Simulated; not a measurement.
Consider the ligand exchange at a B–C bond: `C[CH]([AlH2])BF` + `O[SiH2][SiH3]` → `FBO[SiH2][SiH3]` + `C[CH2][AlH2]`.

Gas-phase electronic energies from the program, PBE0-D4/def2-TZVP geometries. CCSD(T)/CBS is the MP2 limit (def2-TZVPP, def2-QZVPP) plus CCSD(T) − MP2 in def2-TZVPP, frozen cores. Functionals use def2-TZVPP. One conformer a species, not always the lowest.

`C[CH]([AlH2])BF`:

Cartesian coordinates in Å:
```
C 0.882 -0.566 1.048
C 0.125 0.400 0.138
Al -1.745 -0.176 -0.183
B 0.684 0.712 -1.244
F 1.561 -0.117 -1.821
H 1.198 -1.451 0.492
H 0.288 -0.915 1.897
H 1.786 -0.102 1.452
H -0.139 1.354 0.628
H -2.773 0.790 -0.905
H -2.195 -1.578 0.405
H 0.329 1.651 -1.906
```

`O[SiH2][SiH3]`:

Cartesian coordinates in Å:
```
O 0.579 -1.651 -1.108
Si -0.599 -0.650 -0.521
Si 0.258 0.985 0.930
H 1.298 -1.251 -1.599
H -1.328 0.036 -1.628
H -1.552 -1.535 0.193
H -0.836 1.888 1.383
H 1.282 1.809 0.226
H 0.898 0.370 2.124
```

`FBO[SiH2][SiH3]`:

Cartesian coordinates in Å:
```
F -0.541 0.147 -2.079
B 0.476 -0.713 -1.994
O 1.020 -0.996 -0.805
Si 0.759 -0.527 0.775
Si -0.998 1.006 1.015
H 0.880 -1.214 -2.999
H 2.036 0.057 1.260
H 0.483 -1.767 1.544
H -2.282 0.421 0.549
H -0.716 2.259 0.268
H -1.116 1.328 2.465
```

`C[CH2][AlH2]`:

Z-matrix (Å, degrees):
```
C
C 1 1.528
H 1 1.093 2 111.7
H 1 1.094 2 112.2 3 120.4
H 1 1.093 2 111.7 3 -119.2
Al 2 1.958 1 116.9 3 59.6
H 2 1.099 1 110.4 3 -177.4
H 2 1.099 1 110.4 3 -63.2
H 6 1.592 2 121.0 1 -0.5
H 6 1.592 2 119.8 1 179.5
```

Question: Is it downhill or uphill in electronic energy at CCSD(T)/CBS, and by how much? (Estimate.)

Answer: The calculation gave: Downhill: ΔE = -27.7 kcal/mol.

Question: What do these levels give: PBE0-D4, ωB97X-V, PBE, r2SCAN, HF/def2-TZVPP, HF/def2-QZVPP? (Best estimate.)

Answer: The calculation gave: PBE0-D4 -26.5, ωB97X-V -28.1, PBE -25.5, r2SCAN -27.3, HF/def2-TZVPP -33.1, HF/def2-QZVPP -33.2 kcal/mol.

Largest T1 diagnostic among the species: 0.013.

In def2-TZVPP, CCSD(T) changes the Hartree–Fock value by +5.0 kcal/mol (the triples alone add +0.7 kcal/mol) and MP2 changes it by +5.4 kcal/mol. From PBE to PBE0 (25 % exact exchange), in def2-TZVPP and without D4, ΔE moves by −1.0 kcal/mol.

Wall times of runs on species here (9 to 12 atoms): PBE0-D4/def2-TZVPP single point (4 runs), 1.5 to 3 s each on 2 to 4 threads; wB97X-V/def2-TZVPP single point (4 runs), 4 to 8.5 s each on 2 to 4 threads; MP2/def2-QZVPP single point (4 runs), 11 to 21 s each on 2 to 4 threads; PBE0-D4/def2-TZVP relaxation (4 runs), 21 to 44 s each on 2 to 4 threads; CCSD(T)/def2-TZVPP single point (4 runs), 2.4 s to 2.5 min each on 2 to 4 threads, plus one NVIDIA H100 GPU for one of the runs; PBE0-D4/def2-TZVP vibrational analysis (2 runs), 58 to 80 s each on 2 threads. They ran on AMD EPYC 7R13 or Arm Neoverse V1 (where recorded). Some hosts and some GPUs were shared, so the times are rough. The program was a development build.
